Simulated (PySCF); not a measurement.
Se(H)(SH) (H₂SSe), SMILES [SeH]S. Heavy atoms are numbered as in [SeH:1][SH:3]. Hydrogens are named by the atom that carries them.

Geometry: PBE0-D3(BJ)/def2-TZVP.

The numbers are results of HF/def2-TZVPD (PySCF), not measurements.

Atomic charges (e), one atom of each kind:

| atom | meta-Löwdin | IAO |
|---|---|---|
| Se1 (SeH) | 0.03 | 0.04 |
| H on Se1 | 0.03 | 0.02 |
| S3 (SH) | -0.14 | -0.14 |
| H on S3 | 0.08 | 0.08 |
